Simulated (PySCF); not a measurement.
Order these species by their calculated properties.

Species are written as SMILES; each is one conformer at its optimised geometry, gas phase, non-relativistic unless stated. Electronic properties by PySCF.

Dipoles, sizes and rotational constants follow the conformer. The torsions of the flexible species, by atom-mapped SMILES:
- `[CH3:1][C:2](=[O:3])/[CH:4]=[CH:5]/[N:6]([CH3:7])[CH3:8]`: C1–C2–C4–C5 180°, C4–C5–N6–C7 3°
- `[H]/[N:1]=[CH:2]\[C:3]([F:4])([F:5])[Si@@H:6]1[CH2:7][SiH2:8][SiH2:9]1`: N1–C2–C3–F4 32°, C2–C3–Si6–C7 -70°
- `[CH3:1][CH2:2][C@H:3]([C:4]#[O+:5])[C:6]([CH3:7])=[S:8]`: C1–C2–C3–C4 -166°, C2–C3–C6–C7 -151°
- `[CH3:1]/[CH:2]=[C:3](\[O:4][SiH3:5])[C:6]([CH3:7])([CH3:8])[SiH3:9]`: C2–C3–O4–Si5 59°, C2–C3–C6–C7 17°
- `[CH:1]#[C:2][P@@:3](=[O:4])([O-:5])[CH2:6][C:7]([F:8])([F:9])[F:10]`: C2–P3–C6–C7 77°, P3–C6–C7–F8 72°

The conformers of `FCC[C+]1CCCCC1` aren't listed.

(1) Rank by HOMO–LUMO gap, highest first (PBE0/pcSseg-1 at GFN2-xTB geometries).
A. `CC[C@H](C#[O+])C(C)=S`
B. `C/C=C(/C(C)([SiH3])C)O[SiH3]`
C. `CC(=O)/C=C/N(C)C`
D. `C#CC1=CC(=C)C=C1`
E. `[H]/N=C\C(F)(F)[Si@@H]1C[SiH2][SiH2]1`

(2) Rank by HOMO energy, highest first (PBE0/pcSseg-1 at GFN2-xTB geometries).
A. `CC[C@H](C#[O+])C(C)=S`
B. `C#CC1=CC(=C)C=C1`
C. `O(/C(=C\C)C(C)(C)[SiH3])[SiH3]`
D. `CC(=O)/C=C/N(C)C`
E. `FCC[C+]1CCCCC1`

(3) By how much do the two ends of that ranking differ?

(4) Rank by smallest rotational constant, highest first (GFN2-xTB).
A. `C#C[P@@](=O)([O-])CC(F)(F)F`
B. `C/C(Cl)=C\[O-]`
C. `C/C=C(/[O-])Cl`
D. `CC[C@H](C#[O+])C(C)=S`
E. `C/C=C(\O[SiH3])C(C)(C)[SiH3]`
F. `CC(=O)/C=C/N(C)C`

(5) By how much do the two ends of that ranking differ?

Results:

(1) B (6.87 eV), E (6.14 eV), C (5.51 eV), D (4.12 eV), A (3.83 eV).

(2) D (-5.97 eV), B (-6.42 eV), C (-6.57 eV), A (-11.57 eV), E (-13.45 eV).

(3) By 7.48 eV, between `CC(=O)/C=C/N(C)C` and `FCC[C+]1CCCCC1`.

(4) C (2.112 GHz), B (1.966 GHz), D (1.077 GHz), F (0.821 GHz), A (0.747 GHz), E (0.691 GHz).

(5) By 1.421 GHz, between `C/C=C(/[O-])Cl` and `C/C=C(\O[SiH3])C(C)(C)[SiH3]`.

Timing: 9 timed runs behind this (PBE0/pcSseg-1 NMR shielding; inputs of 9 to 25 atoms) took 6.4 s to 3 min of wall time each (median 65 s), on one thread of various AMD EPYC, Arm Neoverse and Intel Xeon processors (where recorded). Some hosts were shared with other jobs.
